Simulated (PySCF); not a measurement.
CH$_{2}$F$_{2}$, charge +1, doublet, at a GFN2-xTB geometry (a state made from the parent by changing its charge; the spin is typed, not shown lowest).

Input for PySCF:
```python
from pyscf import gto, scf, dft

mol = gto.Mole()
mol.atom = '''
    F    -1.075516   -0.289007   -0.024797
    C    -0.003857    0.445664    0.051079
    F     1.080343   -0.268709   -0.039125
    H    -0.003388    1.072471    1.009689
    H    -0.016909    1.272992   -0.740866
'''
mol.basis = '3-21g'
mol.charge = 1
mol.spin = 1
mol.verbose = 4
mol.build()

mf = dft.UKS(mol)
mf.xc = 'b3lyp'
mf.kernel()
mf.analyze()
```

Task: Give the nuclear repulsion energy at the level B3LYP/3-21G (PySCF).

Result: 79.0758 Eh

Task: Estimate the <S^2> that B3LYP/3-21G returns for this input.

Result: 0.753

Task: Give the total energy at the level B3LYP/3-21G.

Result: -6455.0395 eV

These values belong to the state on which the SCF converged, which isn't shown to be the lowest.
